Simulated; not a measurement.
Pm+, configuration [Xe] 4f5 6s1 (the NIST ground configuration). Calculated with a radial shooting solver on a logarithmic mesh with Libxc functionals: Dirac Kohn-Sham, revPBE, spin-unpolarised, spherical densities, finite nucleus; open shells are shared between the two j in proportion to 2j + 1; Fermi nuclear charge, rms radius 4.962 fm.

Spin-orbit splittings of the eigenvalues, e(l+1/2) - e(l-1/2), with zeta = 2 splitting/(2l+1) and mean radii in bohr:

shell  occ.  splitting (eV)  zeta (eV)  <r> j=l-1/2  <r> j=l+1/2
2p        6           560.2      373.5      0.08245      0.08897
3p        6           112.7      75.11       0.2498       0.2624
3d       10           24.41      9.766       0.2339       0.2378
4p        6           24.56      16.38       0.6081       0.6366
4d       10           4.366      1.746       0.6825       0.6927
4f        5          0.4711     0.1346        1.041        1.060
5p        6           3.270      2.180        1.626        1.717
5d        0          0.2221    0.08882        2.808        2.875
6p        0          0.2886     0.1924        4.963        5.189

The calculation behind this took 0.18 s of wall time on one thread of Arm Neoverse V2. The host was shared with other jobs, which can slow a run.
